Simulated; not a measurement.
Reactions of Br2ClGa, SMILES `[Cl][Ga]([Br])[Br]`.

Isolated molecules relaxed with PBE0-D4/def2-TZVP; ΔE leaves out vibrations. CCSD(T)/CBS adds triple-zeta CCSD(T) − MP2 to the extrapolated MP2 energy (def2 sets, frozen cores). This one scheme is used for every species. DFT in def2-TZVPP. def2 core potentials past Kr. For Br, Cd, Ga outer-core shells are correlated without core-valence functions, which leaves a few kJ/mol of doubt a bond. Scalar relativity is left out up to krypton. One conformer a species, not always the lowest.

| reaction | B97M-V (kJ/mol) | MP2/CBS(def2) (kJ/mol) |
| --- | --- | --- |
| `[Cl][Ga]([Br])[Br]` + H–F → `[F][Ga]([Br])[Br]` + HCl | 28 | 44 |
| `[Cl][Ga]([Br])[Br]` + `C[Si]N(C)C` → `C[N](C)[Ga]([Br])[Br]` + `C[Si]Cl` | 50 | 40 |
| `[Cl][Ga]([Br])[Br]` + `BrC(Br)Br` → `[Br][Ga]([Br])[Br]` + `ClC(Br)Br` | -4 | -5 |
| `[Cl][Ga]([Br])[Br]` + `[OH][Cd][OH]` → `[OH][Ga]([Cl])[Br]` + `[OH][Cd][Br]` | -71 | -74 |
| `[Cl][Ga]([Br])[Br]` + `C=N[SiH2]N` → `[NH2][Ga]([Cl])[Br]` + `C=N[SiH2]Br` | 44 | 30 |

(1) Give the CCSD(T)/CBS values in the same order. (Best estimate.)

Largest T1 diagnostic: 0.017, for `[OH][Cd][OH]`.

Answers

(1) The calculation gave: 39, 40, -7, -76, 33 kJ/mol.

Wall-clock times of runs on species here: PBE0-D4/def2-TZVP vibrational analysis (16 runs), 1.2 s to 3.1 min each. They ran on 2 to 4 threads of various AMD EPYC, Arm Neoverse and Intel Xeon processors (where recorded), plus one NVIDIA H100 GPU for 2 of the runs. Some shared hosts and GPUs; development build.
